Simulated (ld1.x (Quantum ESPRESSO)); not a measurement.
## Scattering properties, RRKJ potential for samarium

* Element: Sm (Z = 62)
* Generator: ld1.x (Quantum ESPRESSO) 7.5
* Type: norm-conserving RRKJ (Kleinman–Bylander form)
* Functional: LDA (PZ)
* Relativity: non-relativistic
* Frozen core: [Kr] 4d10
* Valence charge: 16
* Reference configuration: 4f6 5s2 5p6 5d0 6s2 6p0
* Partial waves: 5p (bound): rc 2.70 bohr; 5d (bound, empty): rc 2.75 bohr; 4f (bound): rc 0.95 bohr; 5s (bound): rc 1.50 bohr
* Local potential: the s channel
* Core correction: none
* rho0: 0.02

Occupied shells without a wave of their own: 6s. They enter only through the test configuration that unscreens the potential.

The phase is arctan(r·u′/u) with u = r·R(r), unwrapped; energies in Ry, scanned from -5 to 5 Ry. A pole is an energy at which the radial function vanishes at the test radius. The pseudo phase is shifted by a multiple of π to meet the all-electron one at the reference energy, and phase errors are pseudo minus all-electron; the curves can meet again beyond the range given. Levels narrower than the energy grid can be missing from the lists of poles.

Question: For each channel, where are the poles, and over which energies does the pseudopotential scatter like the atom?

Answer:

```csv
channel,radius (bohr),reference energy (Ry),"poles, all-electron","poles, pseudo",unbroken range about the reference energy with phases within 0.05 rad,phase error 1 Ry above the reference energy (rad)
s,3.02,-2.82,"-2.73, 2.84","-2.73, 2.71",below 0.2,-0.000
p,3.02,-1.67,"-1.48, 3.84","-1.48, 3.87",below 0.9,-0.002
d,3.02,-0.18,0.59,0.59,below 2.6,+0.001
f,3.02,-0.43,"-0.40, 3.21","-0.40, 3.42",below 1.1,+0.008
```

Note: ghost state, extra bound levels that the all-electron valence spectrum of the same l lacks: p at -147.1 eV. A true bound ghost makes a file unfit for plane-wave use.

Phases in the f channel:

```tsv
E (Ry)	all-electron	pseudo
-5.00	1.430	1.430
-4.74	1.427	1.427
-4.48	1.423	1.423
-4.22	1.419	1.419
-3.96	1.415	1.415
-3.70	1.410	1.410
-3.44	1.405	1.405
-3.18	1.399	1.399
-2.92	1.393	1.393
-2.66	1.386	1.386
-2.40	1.378	1.378
-2.14	1.369	1.369
-1.88	1.358	1.358
-1.62	1.345	1.345
-1.36	1.329	1.329
-1.10	1.308	1.308
-0.84	1.275	1.276
-0.58	1.176	1.177
-0.32	-1.767	-1.766
-0.06	-1.875	-1.874
0.20	-1.940	-1.937
0.46	-2.020	-2.015
0.72	-2.144	-2.132
0.98	-2.370	-2.340
1.24	-2.838	-2.759
1.50	-3.584	-3.466
1.76	-4.111	-4.032
2.02	-4.365	-4.316
2.28	-4.501	-4.465
2.54	-4.586	-4.555
2.80	-4.645	-4.617
3.06	-4.690	-4.663
3.32	-4.728	-4.700
3.58	-4.763	-4.732
3.84	-4.797	-4.761
4.10	-4.834	-4.790
4.36	-4.878	-4.820
4.62	-4.934	-4.854
4.88	-5.016	-4.894
```

Run time: the calculation behind this took 2.5 s of wall time on one thread (processor not recorded).
